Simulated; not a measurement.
`[CH3][Sn]([NH2])([OH])[F]` + H₂ → `[CH3][SnH]([OH])[F]` + NH₃ at 400 K and 1 bar (hydrogenolysis of the Sn–N bond).

Isolated molecules relaxed with PBE0-D4/def2-TZVP; ΔE leaves out vibrations. CCSD(T)/CBS adds triple-zeta CCSD(T) − MP2 to the extrapolated MP2 energy (def2 sets, frozen cores). This one scheme is used for every species. Elements past krypton have def2 core potentials. For Sn outer-core shells are correlated without core-valence functions, which leaves a few kJ/mol of doubt a bond. Each species was taken in one conformer, which may not be the lowest.

| species | CCSD(T)/CBS energy (Eh) | H − E (kJ/mol) | S (J/(mol·K)) |
| --- | --- | --- | --- |
| `[CH3][Sn]([NH2])([OH])[F]` | -485.44180 | 242.0 | 440.6 |
| H₂ | -1.17544 | 38.0 | 139.0 |
| `[CH3][SnH]([OH])[F]` | -430.11060 | 185.2 | 393.1 |
| NH₃ | -56.50880 | 104.2 | 203.1 |

H − E and S are ideal-gas, rigid-rotor, harmonic terms from PBE0-D4/def2-TZVP, for one conformer and one mirror image of each species. For small species the MP2-based limit differs from directly extrapolated CCSD(T) by up to some mEh (0.8 for H₂); such offsets cancel only in part. 1 Eh = 2625.50 kJ/mol, R = 8.31446 J/(mol·K).

Problem. By hand: ΔE, ΔH, ΔS and ΔG.

Solution. ΔE = (-430.11060) + (-56.50880) − (-485.44180) − (-1.17544) = -0.00216 Eh = -5.7 kJ/mol. Δ(H − E) = 185.2 + 104.2 − 242.0 − 38.0 = 9.4, so ΔH = 3.7 kJ/mol. ΔS = 393.1 + 203.1 − 440.6 − 139.0 = 16.6 J/(mol·K). ΔG = 3.7 − 400 × (16.6)/1000 = -2.9 kJ/mol.

Problem. By hand: the equilibrium constant, and the temperature at which ΔG would vanish if ΔH and ΔS stayed fixed.

Solution. log₁₀ K = −ΔG/(RT ln 10) = 0.4. ΔG = 0 at ΔH/ΔS = 223 K, though so small a ΔH makes that figure unsure.

TΔS isn't small against ΔH here. The sign of ΔG lies within the doubt. A doubt of 5 kJ/mol in ΔE shifts log₁₀ K by 0.7 here. Other conformers and mirror images would add mixing entropy, several J/(mol·K) or more a flexible species. Modes under 60 cm⁻¹, often nearly free rotors, make the harmonic entropy too high. These are equilibria of isolated gas molecules and say nothing of rates. Largest T1 diagnostic: 0.013 (customary marks: 0.02 for closed shells, 0.045 for open ones).

Wall times of runs on species here (2 to 11 atoms): PBE0-D4/def2-TZVP relaxation (4 runs), 0.15 to 64 s each; PBE0-D4/def2-TZVP vibrational analysis (4 runs), 0.15 s to 2.1 min each. They ran on 2 to 4 threads of AMD EPYC 7R13 or Intel Xeon Platinum 8488C (where recorded). Some hosts were shared, so the times are rough. The program was a development build.
